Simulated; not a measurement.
An input meant for Si19H28, a nanocrystal cut from cubic silicon (charge 0, singlet; scaled by 0.92).

```yaml
crystal:
  periodic: [false, false, false]
  atoms:
    - {symbol: Si, position_ang: [-3.206115, -0.687649, -1.763206]}
    - {symbol: Si, position_ang: [-3.207680, 1.762028, 0.682358]}
    - {symbol: Si, position_ang: [-0.683311, -3.208240, -1.761096]}
    - {symbol: Si, position_ang: [-0.652865, -0.652864, 0.652258]}
    - {symbol: Si, position_ang: [1.762930, -3.206177, 0.687983]}
    - {symbol: Si, position_ang: [1.841713, -0.661630, -1.838248]}
    - {symbol: Si, position_ang: [1.760129, -0.683748, 3.208526]}
    - {symbol: Si, position_ang: [-0.661106, 1.838679, -1.841470]}
    - {symbol: Si, position_ang: [1.838352, 1.841282, 0.662293]}
    - {symbol: Si, position_ang: [-0.688830, 1.761618, 3.206607]}
    - {symbol: Si, position_ang: [-2.149320, -2.153728, -2.958945]}
    - {symbol: Si, position_ang: [-1.906074, 0.589929, -0.592443]}
    - {symbol: Si, position_ang: [-2.153753, 2.958772, 2.149811]}
    - {symbol: Si, position_ang: [0.654825, 0.651477, -3.091258]}
    - {symbol: Si, position_ang: [0.592128, -1.906457, -0.589891]}
    - {symbol: Si, position_ang: [0.589267, 0.591613, 1.906359]}
    - {symbol: Si, position_ang: [2.958489, -2.149619, 2.154416]}
    - {symbol: Si, position_ang: [3.091260, 0.654646, -0.651129]}
    - {symbol: Si, position_ang: [0.651956, 3.091307, -0.654097]}
    - {symbol: H, position_ang: [-4.025819, 0.087975, -2.571101]}
    - {symbol: H, position_ang: [-4.016610, -1.375737, -0.869252]}
    - {symbol: H, position_ang: [-4.019867, 0.868872, 1.369509]}
    - {symbol: H, position_ang: [-4.025668, 2.569686, -0.095337]}
    - {symbol: H, position_ang: [-1.371492, -4.018649, -0.867132]}
    - {symbol: H, position_ang: [0.093732, -4.027907, -2.567652]}
    - {symbol: H, position_ang: [-1.456425, -1.456199, 1.455128]}
    - {symbol: H, position_ang: [0.869001, -4.016957, 1.375738]}
    - {symbol: H, position_ang: [2.571132, -4.025652, -0.087551]}
    - {symbol: H, position_ang: [2.640404, -1.475129, -2.634576]}
    - {symbol: H, position_ang: [0.865981, -1.372207, 4.018497]}
    - {symbol: H, position_ang: [2.566116, 0.093428, 4.028636]}
    - {symbol: H, position_ang: [-1.474581, 2.635330, -2.639869]}
    - {symbol: H, position_ang: [2.634711, 2.639437, 1.476289]}
    - {symbol: H, position_ang: [-1.377786, 0.867005, 4.015619]}
    - {symbol: H, position_ang: [0.086451, 2.568336, 4.027785]}
    - {symbol: H, position_ang: [-3.064008, -3.069705, -3.464414]}
    - {symbol: H, position_ang: [-1.530597, -1.535281, -4.031701]}
    - {symbol: H, position_ang: [-3.070172, 3.464234, 3.064098]}
    - {symbol: H, position_ang: [-1.534171, 4.031390, 1.531891]}
    - {symbol: H, position_ang: [-0.057533, -0.062906, -4.041465]}
    - {symbol: H, position_ang: [1.517831, 1.514528, -3.757396]}
    - {symbol: H, position_ang: [4.031107, -1.530522, 1.536079]}
    - {symbol: H, position_ang: [3.463884, -3.064380, 3.070361]}
    - {symbol: H, position_ang: [4.042274, -0.057268, 0.062704]}
    - {symbol: H, position_ang: [3.756523, 1.518086, -1.514544]}
    - {symbol: H, position_ang: [-0.062216, 4.042144, 0.057720]}
    - {symbol: H, position_ang: [1.515819, 3.756778, -1.516921]}
basis:
  gaussian: {orbitals: "6-31++G**", fitting: {mean_field: def2-universal-jkfit}}
magnetization: {spin_polarized: true, initial_magnetization: 0}
hamiltonian: {xc: {name: wB97X-D}}
output: {forces: true}
```

```sh
$ dft run in.yaml --threads 2 --pin off --events-out ev --progress --plain --max-ram 22528MiB --backend cuda --devices 0, --max-vram 18GiB
```

Shortened log:

```
Error: YAML parse error: error: line 54 column 19: hamiltonian.xc: no functional is named "wB97X-D"; the names, which are not case-sensitive, are SVWN5, SPW92, PBE, PBE0, PBEsol, revPBE, revPBE0, RPBE, rPW86-PBE, HSE06, wPBEh, LC-wPBE, HISS, HF, BLYP, B3LYP, B3LYP5, BHLYP, CAM-B3LYP, r2SCAN, r2SCANh, r2SCAN0, r2SCAN50, B97, wB97, wB97X, wB97X-V, B97M-V, wB97M-V, B2PLYP, B2GP-PLYP, PBE0-DH, PBE-QIDH
52 |   gaussian: {orbitals: "6-31++G**", fitting: {mean_field: def2-universal-jkfit}}
53 | magnetization: {spin_polarized: true, initial_magnetization: 0}
54 | hamiltonian: {xc: {name: wB97X-D}}
55 | output: {forces: true}
```

Task: What is wrong with this run?

Result: The method's name isn't one that the program takes here. The input was rejected before any iteration.

The run behind this (47 atoms in its input) lasted 0.05 s of wall time on one NVIDIA H100 GPU, with 2 threads of AMD EPYC 7R13. The host and GPU were shared, so the time is rough. The program was a development build.
